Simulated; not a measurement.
Initial-state core-level shifts of neutral copernicium when its valence configuration changes from [Rn] 5f14 6d10 7s2. All-electron calculation, scalar-relativistic Kohn-Sham, LDA (Slater exchange, Perdew-Wang correlation), spin-polarised, spherical densities, finite nucleus; open shells are filled with parallel spins first (spin-orbit coupling, left out, can overturn this in heavy ions); Fermi nuclear charge, rms radius 6.07 fm (estimated from 0.836 A^(1/3) + 0.57 fm). Program: a radial shooting solver on a logarithmic mesh with Libxc functionals. Shifts are changes of the shell-averaged eigenvalues in eV (positive: less bound); the change of the density at the nucleus, which sets a Mossbauer isomer shift, is in e/bohr^3, on a base of 4.034e+07.

valence,1s,3p,4p,5d,density at nucleus
5f14 6d9 7s2 7p1,-4.490,-4.535,-4.523,-4.505,+398
5f13 6d9 7s2 7p2,-17.477,-18.941,-18.444,-16.561,+1698
5f14 6d10 7s1.5 7p0.5,-1.394,-1.373,-1.378,-1.378,-770
5f12 6d10 7s2 7p2,-26.380,-29.269,-28.259,-24.405,+2612
5f14 6d8 7s2 7p2,-8.708,-8.809,-8.777,-8.729,+795
5f14 6d10 7p2,-4.915,-4.833,-4.854,-4.851,-3378
5f14 6d9.5 7s2 7p0.5,-2.307,-2.328,-2.323,-2.316,+199
5f14 6d10 7s1 7p1,-2.593,-2.552,-2.562,-2.563,-1605
5f14 6d10 7s0.5 7p1.5,-3.783,-3.721,-3.736,-3.736,-2472

Time and hardware: 10 timed runs behind this took 0.59 to 0.63 s of wall time each (median 0.61 s), on one thread (processor not recorded).
